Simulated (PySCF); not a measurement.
## Finite-field polarisability of B⁺ (boron, charge +1)

[He] 2s2, closed-shell 1S. All numbers are calculated (PySCF 2.14, no relativity, point nucleus, in dyall-av3z (15s9p3d2f, 71 functions)). Frozen: 1s2. Energy changes in a uniform field (μhartree):

| axis | F (au) | HF | MP2 | CCSD | CCSD(T) |
| --- | --- | --- | --- | --- | --- |
| x | 0.0042 | -100.366 | -94.398 | -84.982 | -84.982 |
| x | 0.0084 | -401.516 | -377.655 | -340.018 | -340.018 |

**Question.** Derive α along x at CCSD(T) from the two fields.

**Answer.** With ΔE = −αF²/2 − γF⁴/24, α = −(16 ΔE(F) − ΔE(2F))/(6F²) = 9.634 bohr³.

**Question.** And the mean polarisability at each level?

**Answer.** HF 11.38, MP2 10.70, CCSD 9.634, CCSD(T) 9.634 bohr³.
